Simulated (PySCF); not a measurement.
What settings do to a single point of Ra(amd)2

The sound run of Ra(amd)2 (singlet) uses PySCF 2.14.0, RKS BP86, Ra CRENBL with ECP78, N def2-SVP, C def2-SVP, H def2-SVP; non-relativistic Hamiltonian with scalar-relativistic core potentials where named; density fitting; no spin-orbit coupling, grid (50, 194), threshold 1e-8 Eh and 55 cycles, at the relaxed geometry:

```xyz
13

Ra    0.0000    0.0000    0.0000
N     0.8310    0.8310    2.4995
N    -0.8310   -0.8310    2.4995
C     0.0000    0.0000    3.1427
H     0.0000    0.0000    4.2663
H     1.3809    1.3809    3.1682
H    -1.3809   -1.3809    3.1682
N     0.8310   -0.8310   -2.4995
N    -0.8310    0.8310   -2.4995
C     0.0000    0.0000   -3.1427
H     0.0000    0.0000   -4.2663
H     1.3809   -1.3809   -3.1682
H    -1.3809    1.3809   -3.1682
```

There Ra1 has a Mulliken charge of 1.02 e and the dipole about the centre of mass is 0.00 D. Each run below changes one thing and starts from free metal ions and neutral atoms unless it says otherwise; with 55 cycles, smearing, a level shift and second-order steps follow where DIIS fails, and their cycles count. Energy shifts count from the sound run.

```csv
change,outcome,cycles,energy shift (eV),largest force component (eV/Å),charge on Ra1 (e),dipole about the centre of mass (D)
all coordinates × 0.94,converged,9,1.75,3.24,0.98,0.00
"start from the bare core Hamiltonian, limit 92 cycles",converged,17,0.0000,0.00,1.02,0.00
cycle limit 3,not converged,3,–,–,–,–
```

(1) How does the run with this change end: grid (40, 110)?

Forces carry noise of the integration grid, about 0.01 to 0.03 eV/Å.

A frequency check found unstable modes (2, the lowest at -16 cm⁻¹), so the relaxed geometry is a saddle point, or these are noise.

## Answers

(1) outcome converged, cycles 9, energy shift (eV) 0.0292, largest force component (eV/Å) 0.02, charge on Ra1 (e) 1.02, dipole about the centre of mass (D) 0.00.

Run times: 6 timed runs behind this (inputs of 13 atoms; 1 unconverged or failed) lasted 1.3 to 40 s of wall time each (median 6.4 s), on 4 threads of Arm Neoverse V1. The hosts were shared with other jobs.
